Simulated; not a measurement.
A set of 12 reactions (bond dissociation), with CCSD(T)/CBS values in kJ/mol:

```
                                                 reaction     ΔE
         `CO[Si](F)(Cl)[SeH]` → `[SeH]`• + `CO[Si](F)Cl`•  371.3
                      `CC(Br)Br` → `Br[CH]Br`• + `[CH3]`•  401.4
`[SiH3]N[SiH2]O[SiH3]` → `[NH][SiH3]`• + `[SiH2]O[SiH3]`•  512.9
         `C[Si](C)(F)[SeH]` → `[CH3]`• + `C[Si](F)[SeH]`•  405.0
               `O[SiH2]C[SiH2]O` → H• + `O[SiH]C[SiH2]O`•  412.3
         `[CH3][Al]([NH2])[Br]` → `[CH3][Al][NH2]`• + Br•  474.6
               `[CH3][GeH2][Cl]` → `[CH3][GeH][Cl]`• + H•  379.5
                         `CBCCF` → `[CH2]BC`• + `[CH2]F`•  375.3
     `O[Si](O)(O)[O][GaH2]` → `[O][GaH2]`• + `O[Si](O)O`•  620.2
                  `CN[SiH2]O` → `[CH3]`• + `[NH][SiH2]O`•  405.8
     `C[NH][GeH]([Cl])[Cl]` → `[Cl][GeH][Cl]`• + `C[NH]`•  374.0
         `C[O][Al]([SH])[SH]` → `C[O][Al][SH]`• + `[SH]`•  408.6
```

Calculated with an electronic-structure code (gas phase, PBE0-D4/def2-TZVP geometries, no zero-point term in ΔE). CCSD(T)/CBS adds triple-zeta CCSD(T) − MP2 to the extrapolated MP2 energy (def2 sets, frozen cores). This one scheme is used for every species, atoms too. Functionals use def2-TZVPP. B3LYP here is the variant with VWN-RPA as its local correlation; programs differ in this. Open shells (•) are unrestricted, without spin–orbit coupling. Spin–orbit coupling would lower the free atoms: clearly for Br. For Br, Ga, Ge, Se outer-core shells are correlated without core-valence functions, so the limit isn't a true one: a few kJ/mol of doubt a bond, and 10 to 20 or more in all where bonds break to atoms. Scalar relativity is left out up to krypton. Each species was taken in one conformer, which may not be the lowest. Close contacts that the SMILES don't draw, and that count in the energies: Ga···O 2.20 Å in `O[Si](O)(O)[O][GaH2]`.

Question: Give the mean, mean absolute and largest difference (level minus CCSD(T)/CBS, kJ/mol) for: PBE-D4, PBE0-D4, B3LYP-D4, ωB97X-V, ωB97M-V, PBE, r2SCAN, HF/def2-TZVPP, HF/def2-QZVPP, MP2/def2-QZVPP, SCS-MP2/def2-QZVPP, HF/CBS(def2), MP2/CBS(def2), CCSD/CBS(def2). (Estimate.)

Answer: The calculation gave: 
```csv
level,mean,mean absolute,largest
PBE-D4,-25.6,25.6,-53.5
PBE0-D4,-21.5,21.5,-36.4
B3LYP-D4,-27.8,27.8,-44.5
ωB97X-V,-6.4,6.7,-17.0
ωB97M-V,-4.8,6.3,-20.4
PBE,-33.1,33.1,-65.7
r2SCAN,-34.0,34.0,-49.4
HF/def2-TZVPP,-122.2,122.2,-153.4
HF/def2-QZVPP,-123.2,123.2,-153.4
MP2/def2-QZVPP,12.2,16.3,30.2
SCS-MP2/def2-QZVPP,6.8,7.8,15.7
HF/CBS(def2),-123.3,123.3,-153.3
MP2/CBS(def2),17.4,20.5,35.2
CCSD/CBS(def2),-7.9,8.0,-12.3
```

The largest T1 diagnostic in the set is 0.019, for `[O][GaH2]`• (customary mark 0.045).

CCSD(T)/CBS is a level of theory with its own doubt, and the functionals carry their triple-zeta basis error, so these figures describe this set and don't rank the functionals.

Wall times of runs on species here (2 to 14 atoms): PBE-D4/def2-TZVPP single point (31 runs), 0.45 to 8.5 s each on 2 to 4 threads, plus one NVIDIA H100 GPU for 6 of the runs; B97M-V/def2-TZVPP single point (25 runs), 1.1 to 24 s each on 2 to 4 threads, plus one NVIDIA H100 GPU for 2 of the runs; MP2/def2-QZVPP single point (26 runs), 4.1 to 49 s each on 2 to 4 threads, plus one NVIDIA H100 GPU for 8 of the runs; PBE0-D4/def2-TZVP vibrational analysis (25 runs), 3.1 s to 6 min each on 2 to 4 threads, plus one NVIDIA H100 GPU for 3 of the runs. They ran on various AMD EPYC, Arm Neoverse and Intel Xeon processors (where recorded). Some hosts and some GPUs were shared, and the program was a development build.
